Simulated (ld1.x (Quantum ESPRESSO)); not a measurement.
## PBEsol RRKJ dataset for Ni, scalar-relativistic all-electron reference.

```json
{
 "Element": "nickel",
 "Generator": "ld1.x (Quantum ESPRESSO) 7.5",
 "Type": "norm-conserving RRKJ (Kleinman–Bylander form)",
 "Functional": "PBEsol",
 "Relativity": "scalar-relativistic",
 "Frozen core": "[Ne]",
 "Valence charge": "18",
 "Reference configuration": "3s2 3p6 3d8 4s1 4p1",
 "Partial waves": "3p (bound): rc 0.65 bohr; 3d (bound): rc 1.40 bohr; 3s (bound): rc 0.75 bohr",
 "Local potential": "the s channel",
 "Core correction": "Bessel-smoothed model core, default radius (core density twice the valence density)"
}
```

Occupied shells without a wave of their own: 4p, 4s. They enter only through the test configuration that unscreens the potential, and ld1.x also counts them in the model core charge.

All-electron outer shells of the reference configuration (PBEsol, scalar-relativistic, ld1.x):

```csv
shell,level (eV),outermost node (bohr),outermost maximum (bohr)
2s,-982.73,0.07,0.21
2p,-846.04,–,0.16
3s,-112.75,0.30,0.64
3p,-73.24,0.27,0.65
3d,-10.83,–,0.63
4s,-6.89,0.92,2.18
4p,-2.11,1.00,3.02
```

(1) Estimate the cutoffs (Ry, on a coarse ladder) from which the occupation-weighted sum of valence levels, in a spherical-Bessel basis at the reference potential, stays within 10 and 1 mRy of its value at 400 Ry.

(2) What does a ghost test show?

(3) Which valence shell sets the plane-wave cutoff?

(4) Tests: 3s2 3p6 3d8 4s2 4p0; 3s2 3p6 3d8 4s1 4p0; 3s2 3p6 3d8 4s0 4p0; 3s2 3p6 3d8 4s0 4p1; 3s2 3p6 3d8 4s1.5 4p0; 3s2 3p6 3d6 4s0 4p0; 3s2 3p5 3d8 4s2 4p0. Which has the largest error in its energy relative to the reference configuration, and how large is it?

Results:

(1) 300 Ry and over 300 Ry.

(2) No extra level below or beside the all-electron valence levels (p, d, s, f tested).

(3) 3p: its level needs over 300 Ry to come within 1 mRy, against 300 Ry for 3s.

(4) 3s2 3p6 3d6 4s0 4p0, with -1294 meV (all-electron minus pseudo) on +116.92 eV.

ld1.x takes every shell without a wave as core, so the model core holds the 4p, 4s electrons as well and exchange and correlation see them twice. This cancels in the reference configuration, but the file is broken for other ones, and its errors say nothing about a proper core correction.

Cost: the run behind this needed 1.2 s of wall time on one thread (processor not recorded).
